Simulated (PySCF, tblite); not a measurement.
Isomers of C5H7N2O (doublet state). Method: GFN2-xTB as coded in tblite; computed harmonic values from a numerical Hessian at the method's own geometry, unscaled. This tight-binding method is rough: wavenumbers can miss measured ones by several per cent, in bad cases by 10 to 20. One conformer each. Open shells enter through the occupations alone, without spin polarisation, and single modes of such species can be off by tens of per cent.

Electronic energies: B3LYP/pcH-1 single points on the GFN2-xTB geometries (PySCF, gas phase).

```tsv
SMILES	electronic energy, lowest = 0 (kcal/mol)
[CH2]C[C@H](C#N)C(N)=O	0.0
[CH2][C@H](C#N)C(=O)NC	5.8
C[C](C)c1ncno1	12.0
```

How do GFN2-xTB zero-point energies change the relative energies?

```
                SMILES  ZPE (kcal/mol)  of it from modes above 1550 cm⁻¹  electronic (kcal/mol)  with ZPE, lowest = 0 (kcal/mol)  lowest mode (cm⁻¹)  rings
[CH2]C[C@H](C#N)C(N)=O            69.9                              37.7                    0.0                              0.0                  35      0
[CH2][C@H](C#N)C(=O)NC            69.8                              37.1                    5.8                              5.8                  59      0
        C[C](C)c1ncno1            71.9                              32.6                   12.0                             14.0                  11      1
```

The zero-point energies span 2.1 kcal/mol, from `[CH2][C@H](C#N)C(=O)NC` to `C[C](C)c1ncno1`. The order is unchanged.

And how do the electronic energies of GFN2-xTB itself compare?

`[CH2]C[C@H](C#N)C(N)=O` 32.8; `[CH2][C@H](C#N)C(=O)NC` 29.3; `C[C](C)c1ncno1` 0.0 kcal/mol, lowest = 0. Against the energies above, taken from the same isomer `[CH2]C[C@H](C#N)C(N)=O`, the largest difference is 44.8 kcal/mol.

Wall times with 15 atoms in the input: PySCF (3 runs), 63 to 76 s each. They ran on one thread of Arm Neoverse V1 or Arm Neoverse V2. The times give a sense of scale. The hosts were shared with other jobs.
